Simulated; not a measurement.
Calculated with an electronic-structure code (gas phase, PBE0-D4/def2-TZVP geometries, no zero-point term in ΔE). CCSD(T)/CBS is the MP2 limit (def2-TZVPP, def2-QZVPP) plus CCSD(T) − MP2 in def2-TZVPP, frozen cores. This one scheme is used for every species. DFT in def2-TZVPP. def2 core potentials past Kr. For I outer-core shells are correlated without core-valence functions, which leaves a few kJ/mol of doubt a bond. Each species was taken in one conformer, which may not be the lowest.

`BBCBI` + SiH₄ → `BB[SiH3]` + `CBI`  (formal exchange of groups at a B–C bond)

| level | ΔE (kJ/mol) |
| --- | --- |
| PBE-QIDH | 21.3 |
| revPBE | 7.0 |

Task: What does CCSD(T)/CBS give? (Best estimate.)

Result: The calculation gave: +22.7 kJ/mol. The listed levels differ from it by -1.4, -15.7 kJ/mol.

Task: What do rigid-rotor, harmonic-oscillator terms from PBE0-D4/def2-TZVP frequencies (298.15 K, 1 bar) make of the CCSD(T)/CBS value? (Best estimate.)

Result: the program gave: ΔZPE = +3.4 kJ/mol, ΔH = +26.7 kJ/mol, ΔS = 42 J/(mol·K), ΔG = +14.1 kJ/mol. Modes under 50 cm⁻¹ make the entropy rough.

Largest T1 diagnostic among the species: 0.015.

The D4 term adds +3.6 kJ/mol with B3LYP and +2.2 kJ/mol with PBE0; it sums over pairs of atoms, weighted by their polarisabilities, and B3LYP, whose exchange is more repulsive, gets the larger term. From PBE to PBE0 (25 % exact exchange), in def2-TZVPP and without D4, ΔE moves by +3.7 kJ/mol. At CCSD(T), def2-SVP lies +6.0 kJ/mol from the extrapolated value and def2-TZVPP +1.0 kJ/mol.

B3LYP here is the variant with VWN-RPA as its local correlation; programs differ in this.

CCSD(T)/CBS has its own doubt, a few kJ/mol and more with outer-core shells, so smaller differences from it don't rank the levels.

Wall-clock times of runs on species here (5 to 11 atoms): CCSD(T)/def2-SVP single point (4 runs), 0.15 to 8.5 s each; MP2/def2-QZVPP single point (3 runs), 9 to 23 s each; PBE0-D4/def2-TZVP relaxation (4 runs), 2 to 52 s each; PBE0-D4/def2-TZVP vibrational analysis (4 runs), 9 s to 2.8 min each. They ran on 2 to 4 threads of Arm Neoverse V2 or Intel Xeon Platinum 8581C (where recorded). Some hosts were shared, so the times are rough. The program was a development build.
